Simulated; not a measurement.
`B[SiH2]C[SiH3]` + `N[SiH3]` → `B[SiH2]N[SiH3]` + `C[SiH3]`  (ligand exchange at the Si–C bond)

Gas-phase electronic energies from the program, PBE0-D4/def2-TZVP geometries. CBS: MP2 limit from def2 TZ/QZ plus the TZ coupled-cluster correction, frozen cores. This one scheme is used for every species. One conformer a species, not always the lowest.

```
         species  CCSD(T)/CBS(def2) energy (Eh)
`B[SiH2]C[SiH3]`                     -646.38198
       `N[SiH3]`                     -346.80422
`B[SiH2]N[SiH3]`                     -662.46710
       `C[SiH3]`                     -330.73916
```

(1) Work out ΔE.

Largest T1 diagnostic among the species: 0.011.

## Answers

(1) ΔE = (-662.46710) + (-330.73916) − (-646.38198) − (-346.80422) = -0.02006 Eh = -52.7 kJ/mol.

In def2-TZVPP, CCSD(T) changes the Hartree–Fock value by +10.6 kJ/mol (the triples alone add +1.4 kJ/mol) and MP2 changes it by +10.1 kJ/mol.

Wall-clock times of runs on species here (7 to 13 atoms): PBE0-D4/def2-TZVPP single point (4 runs), 0.6 to 3.2 s each; CCSD(T)/def2-TZVPP single point (4 runs), 3.6 s to 1.9 min each. They ran on 4 threads of Arm Neoverse V1 or Arm Neoverse V2. The hosts were shared, and the program was a development build.
